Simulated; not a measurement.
# Nudged elastic band run: BCl₂FH₅NO

Input file:

```yaml
crystal:
  periodic: [false, false, false]
  atoms:
    - { symbol: B, position_ang: [0.181756, -0.811723, -0.134196] }
    - { symbol: O, position_ang: [1.245036, 0.091498, -0.409387] }
    - { symbol: Cl, position_ang: [-0.739286, -1.365601, -1.637017] }
    - { symbol: Cl, position_ang: [0.688436, -2.227718, 0.939633] }
    - { symbol: H, position_ang: [-0.920139, 0.993585, 0.301484] }
    - { symbol: "N", position_ang: [-0.85409, 0.060226, 0.721046] }
    - { symbol: H, position_ang: [0.672781, 1.562471, -0.706389] }
    - { symbol: F, position_ang: [0.028885, 2.25237, -0.648083] }
    - { symbol: H, position_ang: [1.988149, -0.330255, -0.834475] }
    - { symbol: H, position_ang: [-0.524281, 0.155059, 1.67649] }
    - { symbol: H, position_ang: [-1.767047, -0.379913, 0.730995] }
basis:
  gaussian: { orbitals: def2-SVP }
hamiltonian:
  xc: { name: BHLYP }
neb:
  order_check: false
  images: 5
  f_tol: 0.05
  max_iterations: 60
  final_atoms:
    - { symbol: B, position_ang: [0.18779868, -0.81262533, -0.12544751] }
    - { symbol: O, position_ang: [0.82330734, 0.09146599, -1.02016474] }
    - { symbol: Cl, position_ang: [-0.64530974, -2.22357671, -0.9816894] }
    - { symbol: Cl, position_ang: [1.26781941, -1.37235975, 1.26521318] }
    - { symbol: H, position_ang: [-0.60223155, 0.99068288, 0.76339692] }
    - { symbol: "N", position_ang: [-0.9745149, 0.06053342, 0.54518737] }
    - { symbol: H, position_ang: [0.89615744, 1.56242593, -0.38059653] }
    - { symbol: F, position_ang: [0.61534928, 2.25306587, 0.20123201] }
    - { symbol: H, position_ang: [1.49252866, -0.32844563, -1.55497454] }
    - { symbol: H, position_ang: [-1.31150818, -0.38531083, 1.39073364] }
    - { symbol: H, position_ang: [-1.74919643, 0.16414317, -0.10278939] }
  initial_path:
    images:
      - { positions_ang: [[0.181756, -0.811723, -0.134196], [1.245036, 0.091498, -0.409387], [-0.739286, -1.365601, -1.637017], [0.688436, -2.227718, 0.939633], [-0.920139, 0.993585, 0.301484], [-0.85409, 0.060226, 0.721046], [0.672781, 1.562471, -0.706389], [0.028885, 2.25237, -0.648083], [1.988149, -0.330255, -0.834475], [-0.524281, 0.155059, 1.67649], [-1.767047, -0.379913, 0.730995]] }
      - { positions_ang: [[0.14766556, -0.88095413, -0.16254943], [1.21420858, 0.09443384, -0.61347849], [-0.78440091, -1.51567988, -1.57208653], [0.81481732, -2.13981935, 0.92675963], [-0.80140573, 1.10295729, 0.33070426], [-0.89304627, 0.07205616, 0.72360321], [0.69683809, 1.46430113, -0.71234297], [0.06297773, 2.21368952, -0.48684795], [1.99871561, -0.22408066, -0.7647732], [-0.63307882, 0.08037983, 1.69036436], [-1.82309116, -0.26728474, 0.64074812]] }
      - { positions_ang: [[0.11357512, -0.95018526, -0.19090286], [1.18338116, 0.09736968, -0.81756999], [-0.82951582, -1.66575876, -1.50715606], [0.94119865, -2.05192071, 0.91388626], [-0.68267246, 1.21232959, 0.35992451], [-0.93200254, 0.08388631, 0.72616042], [0.72089517, 1.36613126, -0.71829694], [0.09707046, 2.17500904, -0.32561289], [2.00928222, -0.11790633, -0.69507141], [-0.74187664, 0.00570066, 1.70423871], [-1.87913532, -0.15465648, 0.55050124]] }
      - { positions_ang: [[0.07948468, -1.01941639, -0.2192563], [1.15255374, 0.10030552, -1.02166148], [-0.87463073, -1.81583765, -1.44222558], [1.06757997, -1.96402206, 0.90101289], [-0.56393919, 1.32170188, 0.38914477], [-0.97095881, 0.09571647, 0.72871764], [0.74495226, 1.2679614, -0.72425092], [0.13116319, 2.13632857, -0.16437784], [2.01984883, -0.01173199, -0.62536961], [-0.85067445, -0.06897852, 1.71811307], [-1.93517947, -0.04202822, 0.46025436]] }
      - { positions_ang: [[0.11558935, -0.95048604, -0.1879867], [1.04280494, 0.09735901, -1.02116257], [-0.7981904, -1.95175067, -1.28871352], [1.13432645, -1.76680129, 1.02241299], [-0.57670331, 1.21136221, 0.51389548], [-0.97214418, 0.08398879, 0.66754088], [0.79535399, 1.36611624, -0.60969946], [0.29255855, 2.175241, -0.04250789], [1.84407544, -0.11730321, -0.93523792], [-1.0042857, -0.17442262, 1.60898659], [-1.87318513, 0.02669557, 0.27257311]] }
      - { positions_ang: [[0.15169401, -0.88155569, -0.1567171], [0.93305614, 0.0944125, -1.02066365], [-0.72175007, -2.08766369, -1.13520146], [1.20107293, -1.56958052, 1.14381308], [-0.58946743, 1.10102255, 0.6386462], [-0.97332954, 0.07226111, 0.60636412], [0.84575572, 1.46427109, -0.49514799], [0.45395392, 2.21415344, 0.07936206], [1.66830205, -0.22287442, -1.24510623], [-1.15789694, -0.27986673, 1.49986011], [-1.81119078, 0.09541937, 0.08489186]] }
      - { positions_ang: [[0.18779868, -0.81262533, -0.12544751], [0.82330734, 0.09146599, -1.02016474], [-0.64530974, -2.22357671, -0.9816894], [1.26781941, -1.37235975, 1.26521318], [-0.60223155, 0.99068288, 0.76339692], [-0.9745149, 0.06053342, 0.54518737], [0.89615744, 1.56242593, -0.38059653], [0.61534928, 2.25306587, 0.20123201], [1.49252866, -0.32844563, -1.55497454], [-1.31150818, -0.38531083, 1.39073364], [-1.74919643, 0.16414317, -0.10278939]] }
```

Command:

```bash
$ dft run input.yaml --threads 2 --pin off --max-ram 3072MiB --backend cpu --events-out ev --progress --plain --runs-dir out
```

Output, in part (warnings, iteration lines, the closing report on the highest movable image, with atoms numbered from 0):

```
NEB end point (image 0): max|allowed force component| = 1.441e-2 eV/Å (the criterion of neb.relax_end_points is 1.000e-2)
NEB end point (image 6): max|allowed force component| = 2.255e-2 eV/Å (the criterion of neb.relax_end_points is 1.000e-2)
NEB iter   1: max|band force component| = 1.163e1 eV/Å  barrier→ = 1.9476 eV  barrier← = 1.9475 eV  Δτ_max = 0.2000 Å  (192 SCF iters)
NEB iter   2: max|band force component| = 3.137e0 eV/Å  barrier→ = 1.0606 eV  barrier← = 1.0605 eV  Δτ_max = 0.1525 Å  (151 SCF iters)
NEB iter   3: max|band force component| = 1.152e0 eV/Å  barrier→ = 0.7803 eV  barrier← = 0.7802 eV  Δτ_max = 0.0902 Å  (151 SCF iters)
NEB iter   4: max|band force component| = 9.739e-1 eV/Å  barrier→ = 0.6178 eV  barrier← = 0.6177 eV  Δτ_max = 0.0913 Å  (154 SCF iters)
NEB iter   5: max|band force component| = 1.249e0 eV/Å  barrier→ = 0.5132 eV  barrier← = 0.5131 eV  Δτ_max = 0.0462 Å  (155 SCF iters)
NEB iter   6: max|band force component| = 1.291e0 eV/Å  barrier→ = 0.4221 eV  barrier← = 0.4220 eV  Δτ_max = 0.0924 Å  (155 SCF iters)
NEB iter   7: max|band force component| = 9.710e-1 eV/Å  barrier→ = 0.3143 eV  barrier← = 0.3142 eV  Δτ_max = 0.1818 Å  (154 SCF iters)
NEB iter   8: max|band force component| = 2.487e0 eV/Å  barrier→ = 0.2130 eV  barrier← = 0.2129 eV  Δτ_max = 0.0708 Å  (154 SCF iters)
NEB iter   9: max|band force component| = 8.898e-1 eV/Å  barrier→ = 0.1056 eV  barrier← = 0.1055 eV  Δτ_max = 0.0501 Å  (155 SCF iters)
NEB iter  10: max|band force component| = 2.336e-1 eV/Å  barrier→ = 0.0695 eV  barrier← = 0.0694 eV  CI = image 3  Δτ_max = 0.0926 Å  (157 SCF iters)
NEB iter  11: max|band force component| = 1.821e-1 eV/Å  barrier→ = 0.0581 eV  barrier← = 0.0580 eV  CI = image 3  Δτ_max = 0.0782 Å  (155 SCF iters)
NEB iter  12: max|band force component| = 1.216e-1 eV/Å  barrier→ = 0.0513 eV  barrier← = 0.0512 eV  CI = image 3  Δτ_max = 0.0924 Å  (149 SCF iters)
NEB iter  13: max|band force component| = 1.136e-1 eV/Å  barrier→ = 0.0476 eV  barrier← = 0.0475 eV  CI = image 3  Δτ_max = 0.0538 Å  (143 SCF iters)
NEB iter  14: max|band force component| = 5.340e-2 eV/Å  barrier→ = 0.0462 eV  barrier← = 0.0461 eV  CI = image 3  Δτ_max = 0.0230 Å  (155 SCF iters)
NEB iter  15: max|band force component| = 2.830e-2 eV/Å  barrier→ = 0.0457 eV  barrier← = 0.0456 eV  CI = image 3  Δτ_max = 0.0000 Å  (283 SCF iters)
Total energy: -32045.64905741 eV, -1177.6558815386 hartree
Atom 0 at     0.176956    -0.842297    -0.139155 Å, force    -0.007366     0.003451     0.016722 eV/Å
Atom 1 at     1.061565     0.085457    -0.749675 Å, force     0.012526    -0.020838    -0.014335 eV/Å
Atom 2 at    -0.763878    -1.866829    -1.362789 Å, force     0.001005    -0.003431     0.003445 eV/Å
Atom 3 at     0.997162    -1.887572     1.152640 Å, force    -0.002878    -0.002835    -0.004231 eV/Å
Atom 4 at    -0.691938     1.055815     0.507157 Å, force     0.000218     0.005853    -0.000769 eV/Å
Atom 5 at    -0.912486     0.061218     0.631642 Å, force    -0.010714    -0.002104     0.008183 eV/Å
Atom 6 at     0.793918     1.641347    -0.523065 Å, force     0.002912    -0.014853     0.006922 eV/Å
Atom 7 at     0.319466     2.377641    -0.166839 Å, force    -0.002253     0.001799    -0.003609 eV/Å
Atom 8 at     1.764213    -0.342421    -1.233510 Å, force     0.010592     0.028313    -0.010457 eV/Å
Atom 9 at    -0.906032    -0.159222     1.621524 Å, force    -0.001733     0.000442    -0.000669 eV/Å
Atom 10 at    -1.838746    -0.123138     0.262171 Å, force    -0.002308     0.004203    -0.001203 eV/Å
Dipole moment:    -0.360170     0.372831     0.250249 e Å
```

The run converged. A vibrational analysis at the climbing image gives one clearly imaginary mode, 64i cm⁻¹: a first-order saddle point.

Final band:

```
image  path coordinate (Å)  energy (eV)
    0                 0.00        0.000
    1                 0.47        0.014
    2                 0.94        0.036
    3                 1.42        0.046
    4                 1.87        0.035
    5                 2.32        0.013
    6                 2.77        0.000
```

Time of the run: 3.5 min on 2 threads of AMD EPYC 7R13 Processor (Zen 3), with other jobs on the host, peak memory 0.32 GiB.
